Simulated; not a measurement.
Gas-phase electronic energies from the program, PBE0-D4/def2-TZVP geometries. CCSD(T)/CBS is the MP2 limit (def2-TZVPP, def2-QZVPP) plus CCSD(T) − MP2 in def2-TZVPP, frozen cores. Elements past krypton have def2 core potentials. For In outer-core shells are correlated without core-valence functions, which leaves a few kJ/mol of doubt a bond. One conformer a species, not always the lowest.

Reaction (ligand exchange at the Si–C bond): `[SiH3]C[CH2][InH2]` + `[SiH3]C1=CN1` → `[SiH3]C1=CN1[SiH3]` + `C[CH2][InH2]`

```json
{"species": "`[SiH3]C[CH2][InH2]`", "SCS-MP2/def2-QZVPP energy (Eh)": "-560.10143"}
{"species": "`[SiH3]C1=CN1`", "SCS-MP2/def2-QZVPP energy (Eh)": "-422.66551"}
{"species": "`[SiH3]C1=CN1[SiH3]`", "SCS-MP2/def2-QZVPP energy (Eh)": "-712.93386"}
{"species": "`C[CH2][InH2]`", "SCS-MP2/def2-QZVPP energy (Eh)": "-269.84433"}
```

(1) Work out ΔE.

Largest T1 diagnostic among the species: 0.014.

Results:

(1) ΔE = (-712.93386) + (-269.84433) − (-560.10143) − (-422.66551) = -0.01125 Eh = -7.1 kcal/mol. CCSD(T)/CBS gives -5.1 kcal/mol.

In def2-TZVPP, CCSD(T) changes the Hartree–Fock value by +4.5 kcal/mol (the triples alone add +0.2 kcal/mol) and MP2 changes it by +3.6 kcal/mol.

Wall times of runs on species here (9 to 13 atoms): PBE0-D4/def2-TZVPP single point (4 runs), 2.2 to 7.5 s each; PBE0-D4/def2-TZVP vibrational analysis (3 runs), 91 s to 4.1 min each. They ran on 2 to 4 threads of Arm Neoverse V1 or Arm Neoverse V2 (where recorded). Some hosts were shared, so the times are rough. The program was a development build.
